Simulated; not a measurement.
Gas-phase electronic energies from the program, PBE0-D4/def2-TZVP geometries. CBS: MP2 limit from def2 TZ/QZ plus the TZ coupled-cluster correction, frozen cores. Functionals use def2-TZVPP. B3LYP here is the variant with VWN-RPA as its local correlation; programs differ in this. One conformer a species, not always the lowest. Close contacts that the SMILES don't draw, and that count in the energies: S···B 2.11 Å in `BCS[SiH](F)Cl`.

Consider the redistribution: `F[SiH](Cl)S[SiH2]Cl` + `BCS` → `S[SiH2]Cl` + `BCS[SiH](F)Cl`.

`F[SiH](Cl)S[SiH2]Cl`:

```xyz
9

F     1.382   -0.489    1.351
Si   -0.178   -0.778    1.435
Cl   -0.476   -2.653    0.712
S    -1.247    0.692    0.355
Si    0.064    1.035   -1.297
Cl    0.221   -0.598   -2.518
H    -0.608   -0.730    2.841
H     1.420    1.386   -0.835
H    -0.579    2.135   -2.045
```

`BCS`:

```xyz
8

B     0.749   -0.635   -0.354
C     0.044    0.616    0.226
S    -1.765    0.661    0.290
H     0.162   -1.651   -0.588
H     1.933   -0.589   -0.529
H     0.395    1.515   -0.292
H     0.454    0.714    1.246
H    -1.972   -0.632    0.000
```

`S[SiH2]Cl`:

Cartesian coordinates in Å:
```
S 0.151 1.174 -1.227
Si -0.262 -0.091 0.424
Cl 1.430 -0.656 1.441
H 0.721 0.201 -1.959
H -0.928 -1.337 -0.012
H -1.111 0.709 1.332
```

`BCS[SiH](F)Cl`:

```xyz
11

B     0.745    1.230    0.297
C     0.920    0.562   -1.089
S     1.008   -0.855    0.110
Si   -1.045   -1.171    0.627
F    -1.184   -2.747    0.774
Cl   -2.304   -0.556   -0.844
H     1.679    1.685    0.886
H    -0.374    1.420    0.695
H     0.095    0.426   -1.781
H     1.887    0.584   -1.587
H    -1.428   -0.578    1.914
```

```json
{"level": "PBE-D4", "ΔE (kJ/mol)": "-41.3", "difference from CCSD(T)/CBS": "-13.1"}
{"level": "B3LYP-D4", "ΔE (kJ/mol)": "-20.5", "difference from CCSD(T)/CBS": "7.7"}
{"level": "B2PLYP", "ΔE (kJ/mol)": "-24.5", "difference from CCSD(T)/CBS": "3.7"}
{"level": "PBE", "ΔE (kJ/mol)": "-41.1", "difference from CCSD(T)/CBS": "-12.9"}
{"level": "HF/def2-TZVPP", "ΔE (kJ/mol)": "12.0", "difference from CCSD(T)/CBS": "40.2"}
{"level": "SCS-MP2/def2-TZVPP", "ΔE (kJ/mol)": "-25.6", "difference from CCSD(T)/CBS": "2.6"}
{"level": "CCSD/def2-TZVPP", "ΔE (kJ/mol)": "-22.0", "difference from CCSD(T)/CBS": "6.2"}
{"level": "CCSD(T)/def2-TZVPP", "ΔE (kJ/mol)": "-29.7", "difference from CCSD(T)/CBS": "-1.5"}
{"level": "HF/CBS(def2)", "ΔE (kJ/mol)": "12.5", "difference from CCSD(T)/CBS": "40.7"}
{"level": "CCSD/CBS(def2)", "ΔE (kJ/mol)": "-20.4", "difference from CCSD(T)/CBS": "7.8"}
{"level": "CCSD(T)/CBS", "ΔE (kJ/mol)": "-28.2", "difference from CCSD(T)/CBS": "0"}
```

Largest T1 diagnostic among the species: 0.012.

In def2-TZVPP, CCSD(T) changes the Hartree–Fock value by −41.7 kJ/mol (the triples alone add −7.8 kJ/mol) and MP2 changes it by −47.3 kJ/mol. From PBE to PBE0 (25 % exact exchange), in def2-TZVPP and without D4, ΔE moves by +6.5 kJ/mol.

CCSD(T)/CBS has its own doubt, a few kJ/mol and more with outer-core shells, so smaller differences from it don't rank the levels.

Wall times of runs on species here (6 to 11 atoms): PBE-D4/def2-TZVPP single point (4 runs), 1.6 to 5.5 s each on 2 to 4 threads, plus one NVIDIA H100 GPU for one of the runs; B3LYP-D4/def2-TZVPP single point (4 runs), 2.5 to 9 s each on 2 to 4 threads, plus one NVIDIA H100 GPU for one of the runs; PBE0-D4/def2-TZVPP single point (4 runs), 1.9 to 6 s each on 2 to 4 threads, plus one NVIDIA H100 GPU for one of the runs; CCSD(T)/def2-TZVPP single point (4 runs), 6.5 s to 6.4 min each on 2 to 4 threads, plus one NVIDIA H100 GPU for one of the runs; PBE0-D4/def2-TZVP relaxation (4 runs), 14 to 80 s each on 2 to 4 threads, plus one NVIDIA H100 GPU for one of the runs; PBE0-D4/def2-TZVP vibrational analysis (3 runs), 44 s to 4.2 min each on 2 to 4 threads. They ran on AMD EPYC 7R13 or Arm Neoverse V1 (where recorded). Some hosts and some GPUs were shared, so the times are rough. The program was a development build.
